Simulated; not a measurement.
Results of a calculation; reference values are marked as such.
All-electron atom: Ta in [Xe] 4f14 5d3 6s2 (the NIST ground configuration).

Level of theory: Dirac Kohn-Sham, SOGGA, spin-unpolarised, spherical densities, finite nucleus; open shells fill j = l - 1/2 first; Fermi nuclear charge, rms radius 5.3507 fm (a radial shooting solver on a logarithmic mesh with Libxc functionals).

Energy parts (hartree):
part                       energy
total                 -15618.4086
kinetic                17524.1293
electron-nucleus      -38954.2040
Hartree                 6123.7051
exchange-correlation    -312.0390

Orbitals (lengths in bohr, moments of r in powers of bohr; <r^-3> diverges for s and p1/2; r(90%) holds 90 % of the orbital's charge):
| orbital | occ. | eigenvalue (hartree) | <1/r> | <r^-3> | r(90%) |
|---|---|---|---|---|---|
| 1s1/2 | 2 | -2470.593 | 85.37 | - | 0.0340 |
| 2s1/2 | 2 | -424.2085 | 20.73 | - | 0.122 |
| 2p1/2 | 2 | -405.5358 | 20.71 | - | 0.108 |
| 2p3/2 | 4 | -358.8859 | 17.50 | 15570 | 0.118 |
| 3s1/2 | 2 | -97.14982 | 7.609 | - | 0.301 |
| 3p1/2 | 2 | -88.82642 | 7.527 | - | 0.292 |
| 3p3/2 | 4 | -78.78476 | 6.697 | 3500 | 0.313 |
| 3d3/2 | 4 | -64.68530 | 6.590 | 604.0 | 0.285 |
| 3d5/2 | 6 | -62.49728 | 6.393 | 516.1 | 0.291 |
| 4s1/2 | 2 | -19.77992 | 3.195 | - | 0.660 |
| 4p1/2 | 2 | -16.34575 | 3.085 | - | 0.676 |
| 4p3/2 | 4 | -14.03082 | 2.795 | 806.9 | 0.724 |
| 4d3/2 | 4 | -8.37779 | 2.578 | 121.4 | 0.776 |
| 4d5/2 | 6 | -7.95248 | 2.509 | 101.6 | 0.793 |
| 5s1/2 | 2 | -2.65854 | 1.222 | - | 1.59 |
| 5p1/2 | 2 | -1.66369 | 1.089 | - | 1.79 |
| 5p3/2 | 4 | -1.34205 | 0.9865 | 109.6 | 1.95 |
| 4f5/2 | 6 | -0.92777 | 2.018 | 17.77 | 1.06 |
| 4f7/2 | 8 | -0.85494 | 1.987 | 16.91 | 1.08 |
| 6s1/2 | 2 | -0.19428 | 0.3824 | - | 4.92 |
| 5d3/2 | 3 | -0.13526 | 0.6054 | 6.339 | 3.63 |
| 5d5/2 | 0 | -0.11418 | 0.5766 | 4.979 | 3.84 |
| 6p1/2 | 0 | -0.05800 | 0.2753 | - | 7.12 |
| 6p3/2 | 0 | -0.04205 | 0.2458 | 5.277 | 7.99 |

The highest occupied level is 5d3/2 at -3.681 eV. For comparison, the ionisation energy in NIST's Atomic Spectra Database is 7.550 eV (measured). In exact Kohn-Sham theory the highest level is minus the ionisation energy, but local and semilocal functionals leave it too shallow, through self-interaction and a potential that decays too fast; potentials with the right tail come closer. The density falls to 0.001 e/bohr^3 at r = 4.88 bohr. The electron density at the nucleus is 1.311e+06 e/bohr^3.

Beside tabulated values, note that spin-unpolarised runs miss the spin-polarisation part of the exchange energy of open shells.

The calculation behind this took 0.26 s of wall time on one thread (processor not recorded).
